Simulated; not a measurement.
```yaml
crystal:
  periodic: [false, false, false]
  atoms:
    - {symbol: Be, position_ang: [-3.067622, -0.225423, 0.080812]}
    - {symbol: Be, position_ang: [2.665883, 1.535474, -0.098850]}
    - {symbol: Be, position_ang: [-1.736017, -2.541837, 0.098558]}
    - {symbol: Be, position_ang: [-2.090171, 2.260462, 0.005938]}
    - {symbol: Be, position_ang: [2.862111, -1.129248, -0.053472]}
    - {symbol: Be, position_ang: [0.903811, -2.944427, 0.037469]}
    - {symbol: Be, position_ang: [0.462051, 3.044987, -0.070414]}
    - {symbol: O, position_ang: [3.261897, 0.239520, -0.091318]}
    - {symbol: O, position_ang: [-2.835126, -1.632596, 0.106092]}
    - {symbol: O, position_ang: [1.846735, 2.703321, -0.098293]}
    - {symbol: O, position_ang: [2.223009, -2.403817, -0.010424]}
    - {symbol: O, position_ang: [-3.043785, 1.200494, 0.049295]}
    - {symbol: O, position_ang: [-0.961427, 3.131632, -0.037345]}
    - {symbol: O, position_ang: [-0.491337, -3.238533, 0.081962]}
basis:
  gaussian: {orbitals: def2-TZVPD}
total_charge: -1
magnetization: {spin_polarized: true, initial_magnetization: 1}
hamiltonian: {xc: pbe0, dispersion: d4}
scf: {omitted_lower_state_checks: [starts]}
output: {orbitals: {seedname: orbitals}}
```

```sh
$ dft run in.yaml --threads 4 --pin off --events-out ev --progress --plain --max-ram 4787MiB
```

Question: Does this run fit into the memory that it is given?

Answer: No. It has 434 basis functions, and the program plans for 6 GiB where 5 GiB are given.

The PBE0-D4/def2-TZVPD single point behind this (14 atoms in its input) lasted 6.5 s of wall time on 4 threads of Arm Neoverse V2. The host was shared, and the program was a development build.
